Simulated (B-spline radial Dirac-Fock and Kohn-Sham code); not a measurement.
Kohn-Sham estimates against Dirac-Fock for the levels of Am⁷⁷⁺

System: the Am⁷⁷⁺ ion, [Ne] 3s2 3p6.

The density-functional columns are spherical, spin-unpolarised Dirac-Kohn-Sham results without Breit or QED terms: −ε is minus the orbital energy of the initial state and ΔSCF the difference of two total energies. The reference in the last column comes from Dirac-Fock energy differences between relaxed states, corrected for Breit and QED terms. All numbers are from a radial finite-basis atomic code, in eV; a selection of levels is shown. For the 1s level of heavy atoms much of the gap between ΔSCF and the reference is the Breit and QED part, -827.7 eV here; for other levels the error of the functional can be larger.

```tsv
level	LDA −ε	LDA ΔSCF	Dirac-Fock
K	131873.6	132751.5	131921.6
L1	30330.5	30544.6	30540.8
L2	29613.1	29881.0	29743.7
L3	25056.4	25271.4	25227.8
M1	11913.4	12001.2	12016.4
M2	11640.0	11734.6	11692.6
M3	10422.8	10506.5	10489.1
```

For the outermost level NIST gives 10490 ± 120 eV (theoretical); the differences from it are LDA −ε -67.25, LDA ΔSCF +16.48, Dirac-Fock -0.88 eV.

Values without a named source are computed, but for edge energies of neutral atoms, which are taken from tables.
